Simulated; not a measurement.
Gas-phase electronic energies from the program, PBE0-D4/def2-TZVP geometries. CCSD(T)/CBS adds triple-zeta CCSD(T) − MP2 to the extrapolated MP2 energy (def2 sets, frozen cores). DFT in def2-TZVPP. B3LYP here is the variant with VWN-RPA as its local correlation; programs differ in this. Elements past krypton have def2 core potentials. For Te outer-core shells are correlated without core-valence functions, which leaves a few kJ/mol of doubt a bond.

Consider the formal exchange of groups at the Si–C bond: `[SiH3]C(Cl)[TeH]` + `F[SiH](F)F` → `F[Si](F)(F)[SiH3]` + `ClC[TeH]`.

`[SiH3]C(Cl)[TeH]`:

```xyz
9

Si    0.096   -0.003    1.116
C     0.461   -0.381   -0.694
Cl   -0.188   -1.994   -1.103
Te   -0.222    1.198   -1.976
H     0.577   -1.125    1.964
H     0.793    1.252    1.495
H    -1.371    0.156    1.273
H     1.537   -0.417   -0.875
H    -1.683    1.314   -1.200
```

`F[SiH](F)F`:

Z-matrix (Å, degrees):
```
Si
F 1 1.573
F 1 1.573 2 108.3
F 1 1.573 2 108.3 3 117.1
H 1 1.461 2 110.7 3 -121.4
```

`F[Si](F)(F)[SiH3]`:

Cartesian coordinates in Å:
```
F -0.003 -2.144 0.696
Si -0.654 -0.910 -0.048
F -2.065 -0.658 0.622
F -0.926 -1.362 -1.539
Si 0.704 0.979 0.052
H 0.913 1.340 1.476
H 2.002 0.666 -0.594
H 0.029 2.089 -0.664
```

`ClC[TeH]`:

Z-matrix (Å, degrees):
```
C
Te 1 2.155
Cl 1 1.766 2 109.0
H 1 1.086 2 109.8 3 -118.6
H 1 1.086 2 109.9 3 118.6
H 2 1.661 1 92.5 3 179.7
```

| level | ΔE (kJ/mol) | difference from CCSD(T)/CBS |
| --- | --- | --- |
| PBE-D4 | -1.7 | -17.5 |
| r2SCAN-D4 | 6.3 | -9.5 |
| PBE0-D4 | 1.4 | -14.4 |
| B3LYP-D4 | 6.2 | -9.6 |
| ωB97X-V | 4.3 | -11.5 |
| ωB97M-V | 12.5 | -3.3 |
| B2PLYP | 9.4 | -6.4 |
| PBE | -5.9 | -21.7 |
| r2SCAN | 5.3 | -10.5 |
| PBE0 | -2.3 | -18.1 |
| B3LYP | -0.8 | -16.6 |
| HF/def2-TZVPP | 5.3 | -10.5 |
| MP2/def2-TZVPP | 26.7 | 10.9 |
| SCS-MP2/def2-TZVPP | 22.3 | 6.5 |
| CCSD/def2-TZVPP | 12.7 | -3.1 |
| CCSD(T)/def2-TZVPP | 15.0 | -0.8 |
| HF/def2-QZVPP | 6.2 | -9.6 |
| MP2/def2-QZVPP | 27.4 | 11.6 |
| SCS-MP2/def2-QZVPP | 22.8 | 7.0 |
| HF/CBS(def2) | 6.4 | -9.4 |
| MP2/CBS(def2) | 27.4 | 11.6 |
| CCSD/CBS(def2) | 13.5 | -2.3 |
| CCSD(T)/CBS | 15.8 | 0 |

Largest T1 diagnostic among the species: 0.013.

The D4 term adds +7.0 kJ/mol with B3LYP and +3.7 kJ/mol with PBE0; it sums over pairs of atoms, weighted by their polarisabilities, and B3LYP, whose exchange is more repulsive, gets the larger term. In def2-TZVPP, CCSD(T) changes the Hartree–Fock value by +9.7 kJ/mol (the triples alone add +2.3 kJ/mol) and MP2 changes it by +21.4 kJ/mol. From PBE to PBE0 (25 % exact exchange), in def2-TZVPP and without D4, ΔE moves by +3.6 kJ/mol.

CCSD(T)/CBS has its own doubt, a few kJ/mol and more with outer-core shells, so smaller differences from it don't rank the levels.

Wall-clock times of runs on species here (5 to 9 atoms): PBE-D4/def2-TZVPP single point (4 runs), 1.4 to 2.8 s each; B3LYP-D4/def2-TZVPP single point (4 runs), 2 to 5.5 s each; wB97X-V/def2-TZVPP single point (4 runs), 3.7 to 9 s each; wB97M-V/def2-TZVPP single point (4 runs), 6 to 14 s each; PBE0-D4/def2-TZVP relaxation (4 runs), 9.5 to 29 s each; CCSD(T)/def2-TZVPP single point (4 runs), 25 s to 2.7 min each. They ran on 2 to 4 threads of Arm Neoverse V1 (where recorded). Some hosts were shared with other jobs. The program was a development build.
